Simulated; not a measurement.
Species: Bk XLI. Configuration: [Kr] 4d10 4f11 (the NIST ground configuration). All-electron calculation, Dirac Kohn-Sham, LB94 model potential, spin-unpolarised, spherical densities, finite nucleus; open shells fill j = l - 1/2 first; Fermi nuclear charge, rms radius 5.82 fm (estimated from 0.836 A^(1/3) + 0.57 fm). Program: a radial shooting solver on a logarithmic mesh with Libxc functionals.

Normalised radial functions P(r) = r R(r) (large component), r in bohr:

```
   r/bohr * 4p1/2, o 4d5/2, + 4f5/2 (the largest magnitude, 2.19, reaches the edge; | marks zero, & curves that meet)
 0.001115                             &*
 0.001267                             &*
  0.00144                             &*
 0.001637                             &*
  0.00186                             & *
 0.002114                             & *
 0.002403                             & *
 0.002731                             & *
 0.003104                             &  *
 0.003528                             &  *
 0.004009                             &  *
 0.004557                             &   *
 0.005179                             &   *
 0.005886                             &    *
  0.00669                             &    *
 0.007604                             &     *
 0.008642                             &      *
 0.009822                             &       *
  0.01116                             &       *
  0.01269                             +o       *
  0.01442                             +o        *
  0.01639                             +o         *
  0.01863                             + o        *
  0.02117                             + o         *
  0.02406                             +  o       *
  0.02735                             +   o      *
  0.03133                             +    o    *
  0.03561                             |+    o *
  0.04047                             |+   *  o
    0.046                             |+*      o
  0.05228                           * | +        o
  0.05942                      *      |  +         o
  0.06753                  *          |   +         o
  0.07676               *             |    +         o
  0.08724             *               |      +       o
  0.09915             *               |        +    o
   0.1127               *             |          +o
   0.1281                    *        |       o     +
   0.1456                           * |  o            +
   0.1654                         o   |     *            +
    0.188                   o         |             *      +
   0.2137             o               |                    * +
   0.2429        o                    |                       + *
   0.2761     o                       |                       +  *
   0.3138    o                        |                     +  *
   0.3566      o                      |                  + *
   0.4053          o                  |               &
   0.4606              o              |          * +
   0.5236                   o         |     *  +
    0.595                       o     |  *  +
   0.6763                          o  | *+
   0.7686                           o |*+
   0.8736                            o*+
   0.9929                             &
    1.128                             &
    1.283                             &
    1.458                             &
    1.657                             &
```

4p1/2: eigenvalue -2919.3 eV, 2 radial nodes at r = 0.0485, 0.150 bohr, <r> = 0.284 bohr, 90 % of the charge inside 0.411 bohr. 4d5/2: eigenvalue -2247.1 eV, 1 radial node at r = 0.154 bohr, <r> = 0.320 bohr, 90 % of the charge inside 0.469 bohr. 4f5/2: eigenvalue -1889.5 eV, 0 radial nodes, <r> = 0.297 bohr, 90 % of the charge inside 0.450 bohr.

Run time: the calculation behind this took 0.16 s on one thread (processor not recorded).
